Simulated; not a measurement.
The structure below was handed to an optimiser as a first guess. Iminoborane (intended: SMILES B=N), positions of B1 and N2 exchanged.

```xyz
4

B     -0.6582    -0.0150    -0.0033
N      0.5814     0.0014     0.0255
H      1.7204     0.0185     0.0561
H     -1.6436    -0.0050    -0.0783
```
Charge 0, spin multiplicity 1.

Question: What does the optimisation end at, by frozen-core CCSD(T)/def2-TZVP, restricted?

Answer: After 7 energy evaluations the energy has fallen by 24.0 kcal/mol and it is the intended molecule with like atoms exchanged. The end point (C∞v): minimum.

Final geometry:
```xyz
4

B     -0.5762    -0.0043    -0.0223
N      0.6652     0.0049     0.0259
H      1.6588     0.0121     0.0643
H     -1.7478    -0.0128    -0.0678
```

The atoms move little, but the bonds are stiff: the exchange leaves B–H too short and N–H too long, and the drop comes from relaxing these two bonds. Bonds are judged by distance (1.2 times the sum of covalent radii, 1.32 for bridging hydrogen, 1.5 where pieces are held stiffly; atoms across a flat four-ring of two O, N, S or halogen bridges, and doubly bridged s-block atoms, are not joined).
